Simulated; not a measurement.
All values below come from PBE0-D3(BJ)/def2-SVP // PBE-D3(BJ)/def2-SVP run with an electronic-structure code. Isolated molecules, 0 K electronic values unless said otherwise. One relaxed conformer stands for a flexible species; it need not be the lowest.  In the def2 sets, heavy atoms carry core potentials.

Reference species: football cage [(HSn)11(cyclopentylSn)O14(OH)6]2+, five-coordinate site (charge +2, multiplicity 1).

The HOMO–LUMO gap is 5.52 eV and the LUMO is -7.34 eV. The HOMO is -12.86 eV.

After one change: the HOMO–LUMO gap increases by 0.23 eV; the LUMO drops by 0.06 eV; the HOMO decreases by 0.29 eV.

**Question.** Which change was made? The new species is one of these.
(A) football cage [(HSn)11(methylSn)O14(OH)6]2+, five-coordinate site
(B) football cage [(HSn)11(ethylSn)O14(OH)6]2+, five-coordinate site
(C) football cage [(HSn)11(2,2,2-trifluoroethylSn)O14(OH)6]2+, five-coordinate site
(D) football cage [(HSn)11(but-3-enylSn)O14(OH)6]2+, five-coordinate site

**Answer.** B, football cage [(HSn)11(ethylSn)O14(OH)6]2+, five-coordinate site
